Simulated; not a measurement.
# Ligand exchange: GeH2(CH3)Cl + NaCl → GeH2Cl2 + CH3Na

Species: GeH2(CH3)Cl, singlet; NaCl, singlet; GeH2Cl2 (dichlorogermane) `[Cl][GeH2][Cl]`, singlet; CH3Na `[CH3][Na]`, singlet. The partners trade CH3 for Cl: Ge–CH3 and Na–Cl bonds give way to Ge–Cl and Na–CH3.

Shapes, held fixed at every level: PBE0-D4/def2-TZVP. Programs: an electronic-structure code. The zero-point and thermal change to 298 K, harmonic and unscaled (PBE0-D4/def2-TZVP), is -7.6 kJ/mol.

```csv
level,kind,ΔH(298 K) (kJ/mol),less CCSD(T)/def2-TZVPP,core time (sum over the molecules)
SPW92/def2-TZVPP,LDA,+174.7,-18.7,5.8 s
B3LYP-D4/def2-TZVPP,global hybrid,+183.1,-10.3,20 s
BHLYP-D4/def2-TZVPP,global hybrid,+199.6,+6.2,14 s
wB97X-V/def2-TZVPP,range-separated hybrid,+199.8,+6.4,38 s
MP2/def2-TZVPP,perturbation theory,+195.2,+1.8,–
CCSD(T)/def2-SVP,coupled cluster or CI,+196.2,+2.8,11 s
CCSD(T)/def2-TZVPP,coupled cluster or CI,+193.4,0.0,3.2 min
```

The highest level, CCSD(T)/def2-TZVPP, gives ΔH(298 K) = +193.4 kJ/mol; the levels span +174.7 to +199.8. The column of differences is taken from that level and isn't an error. No measured value is set beside it here. Relativity is left out for Ge. Outer-core shells of Ge, Na are correlated in most correlated rows, in sets that cover them unevenly. Core time is wall time times threads, on shared x86 and Arm servers, and rough.

Time and hardware: 22 timed runs behind this (inputs of 2 to 8 atoms) took 0.15 s to 1.7 min of wall time each (median 1.3 s), on 2 threads of AMD EPYC 7R13 (where recorded). Some hosts were shared, so the times are rough. The program was a development build.
